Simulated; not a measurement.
The numbers below are computed, except where a source is named.
Species: Fr IV. Configuration: [Hg] 6p3.5 7p0.5 (fractional occupations, a model configuration).

Code: a radial shooting solver on a logarithmic mesh with Libxc functionals. Model: scalar-relativistic Kohn-Sham, BLYP, spin-polarised, spherical densities, finite nucleus; open shells are filled with parallel spins first (spin-orbit coupling, left out, can overturn this in heavy ions); Fermi nuclear charge, rms radius 5.6951 fm.

Energy parts (eV):
total: -659796.47
kinetic: 758983.02
electron-nucleus: -1654174.98
Hartree: 247039.70
exchange-correlation: -11644.21

Orbitals (lengths in bohr, moments of r in powers of bohr):
| orbital | occ. | eigenvalue (eV) | <r> | <1/r> | <r^2> |
|---|---|---|---|---|---|
| 1s up | 1 | -101348.7 | 0.01480 | 111.3 | 0.0003056 |
| 1s down | 1 | -101348.6 | 0.01480 | 111.3 | 0.0003056 |
| 2s up | 1 | -18568.10 | 0.06222 | 26.21 | 0.004600 |
| 2s down | 1 | -18568.07 | 0.06222 | 26.21 | 0.004600 |
| 2p up | 3 | -15709.04 | 0.05718 | 22.50 | 0.004005 |
| 2p down | 3 | -15708.97 | 0.05718 | 22.50 | 0.004005 |
| 3s up | 1 | -4603.367 | 0.1605 | 9.697 | 0.02949 |
| 3s down | 1 | -4603.316 | 0.1605 | 9.697 | 0.02949 |
| 3p up | 3 | -3797.168 | 0.1635 | 8.639 | 0.03102 |
| 3p down | 3 | -3797.111 | 0.1635 | 8.639 | 0.03102 |
| 3d up | 5 | -3035.003 | 0.1484 | 8.065 | 0.02575 |
| 3d down | 5 | -3034.949 | 0.1484 | 8.065 | 0.02575 |
| 4s up | 1 | -1136.628 | 0.3503 | 4.208 | 0.1384 |
| 4s down | 1 | -1136.541 | 0.3502 | 4.208 | 0.1384 |
| 4p up | 3 | -872.6195 | 0.3751 | 3.747 | 0.1598 |
| 4p down | 3 | -872.5285 | 0.3751 | 3.747 | 0.1597 |
| 4d up | 5 | -585.9892 | 0.3914 | 3.380 | 0.1764 |
| 4d down | 5 | -585.8886 | 0.3914 | 3.381 | 0.1764 |
| 4f up | 7 | -274.8240 | 0.3971 | 3.019 | 0.1863 |
| 4f down | 7 | -274.7149 | 0.3971 | 3.019 | 0.1862 |
| 5s up | 1 | -252.0709 | 0.7495 | 1.843 | 0.6281 |
| 5s down | 1 | -251.8365 | 0.7495 | 1.842 | 0.6280 |
| 5p up | 3 | -173.9543 | 0.8469 | 1.590 | 0.8057 |
| 5p down | 3 | -173.7202 | 0.8463 | 1.591 | 0.8043 |
| 5d up | 5 | -87.8854 | 1.031 | 1.275 | 1.212 |
| 5d down | 5 | -87.4693 | 1.026 | 1.280 | 1.199 |
| 6s up | 1 | -57.4539 | 1.700 | 0.7640 | 3.220 |
| 6s down | 1 | -55.7809 | 1.694 | 0.7697 | 3.203 |
| 6p up | 3 | -39.4391 | 2.048 | 0.6240 | 4.685 |
| 6p down | 0.5 | -37.6398 | 2.065 | 0.6209 | 4.773 |
| 7p up | 0.5 | -15.6868 | 4.377 | 0.2915 | 21.24 |

The highest occupied level is 7p up at -15.687 eV. The density falls to 0.001 e/bohr^3 at r = 4.20 bohr. Spin moment in Bohr magnetons: 3.

Time and hardware: the run behind this needed 0.32 s of wall time on one thread (processor not recorded).
